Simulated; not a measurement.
Values are calculated unless marked as measured or tabulated.
Species: neutral moscovium. Configuration: [Rn] 5f14 6d10 7s2 7p3 (a chosen configuration; the ground configuration is not known).

Level of theory: Dirac Kohn-Sham, XLYP, spin-unpolarised, spherical densities, finite nucleus; open shells are shared between the two j in proportion to 2j + 1; Fermi nuclear charge, rms radius 6.1 fm (estimated from 0.836 A^(1/3) + 0.57 fm) (a radial shooting solver on a logarithmic mesh with Libxc functionals).

Energy parts (eV):
| part | energy |
|---|---|
| total | -1387343.09 |
| kinetic | 2045500.22 |
| electron-nucleus | -3901660.79 |
| Hartree | 489150.95 |
| exchange-correlation | -20333.47 |

Orbitals (lengths in bohr, moments of r in powers of bohr; r(90%) holds 90 % of the orbital's charge):
| orbital | occ. | eigenvalue (eV) | r(90%) | <1/r> | small-component weight |
|---|---|---|---|---|---|
| 1s1/2 | 2 | -205917.7 | 0.0179 | 199.5 | 2.20e-01 |
| 2s1/2 | 2 | -42404.78 | 0.0620 | 54.07 | 5.49e-02 |
| 2p1/2 | 2 | -41463.89 | 0.0518 | 55.29 | 5.58e-02 |
| 2p3/2 | 4 | -28811.68 | 0.0706 | 29.69 | 4.11e-02 |
| 3s1/2 | 2 | -11436.54 | 0.152 | 18.75 | 1.93e-02 |
| 3p1/2 | 2 | -10945.74 | 0.144 | 18.95 | 1.95e-02 |
| 3p3/2 | 4 | -7872.410 | 0.178 | 12.14 | 1.51e-02 |
| 3d3/2 | 4 | -7074.406 | 0.157 | 12.04 | 1.50e-02 |
| 3d5/2 | 6 | -6568.441 | 0.166 | 11.10 | 1.41e-02 |
| 4s1/2 | 2 | -3313.636 | 0.314 | 7.932 | 7.58e-03 |
| 4p1/2 | 2 | -3066.225 | 0.310 | 7.900 | 7.54e-03 |
| 4p3/2 | 4 | -2182.871 | 0.372 | 5.597 | 5.85e-03 |
| 4d3/2 | 4 | -1792.315 | 0.368 | 5.429 | 5.61e-03 |
| 4d5/2 | 6 | -1654.141 | 0.384 | 5.090 | 5.28e-03 |
| 4f5/2 | 6 | -1142.684 | 0.365 | 4.881 | 4.92e-03 |
| 4f7/2 | 8 | -1101.671 | 0.372 | 4.755 | 4.78e-03 |
| 5s1/2 | 2 | -885.4579 | 0.605 | 3.666 | 2.92e-03 |
| 5p1/2 | 2 | -772.2025 | 0.617 | 3.578 | 2.82e-03 |
| 5p3/2 | 4 | -514.2645 | 0.739 | 2.686 | 2.13e-03 |
| 5d3/2 | 4 | -347.8634 | 0.789 | 2.487 | 1.88e-03 |
| 5d5/2 | 6 | -312.0872 | 0.825 | 2.347 | 1.75e-03 |
| 5f5/2 | 6 | -114.0815 | 0.973 | 1.997 | 1.32e-03 |
| 5f7/2 | 8 | -106.1436 | 0.996 | 1.945 | 1.27e-03 |
| 6s1/2 | 2 | -174.0132 | 1.21 | 1.653 | 9.10e-04 |
| 6p1/2 | 2 | -131.3762 | 1.29 | 1.547 | 8.15e-04 |
| 6p3/2 | 4 | -73.9127 | 1.61 | 1.165 | 5.41e-04 |
| 6d3/2 | 4 | -24.0484 | 2.09 | 0.9184 | 3.44e-04 |
| 6d5/2 | 6 | -19.1192 | 2.26 | 0.8511 | 2.99e-04 |
| 7s1/2 | 2 | -17.9402 | 2.99 | 0.6296 | 1.62e-04 |
| 7p1/2 | 1 | -8.4184 | 3.74 | 0.5145 | 1.07e-04 |
| 7p3/2 | 2 | -3.2636 | 5.60 | 0.3445 | 4.59e-05 |

The highest occupied level is 7p3/2 at -3.264 eV. Summed over all electrons, <r^2> = 97.74 bohr^2, which gives a Langevin (diamagnetic) susceptibility term of -77.4 x 10^-6 cm^3/mol. The density falls to 0.001 e/bohr^3 at r = 4.93 bohr.

Timing: the run behind this took 0.32 s (wall time) on one thread (processor not recorded).
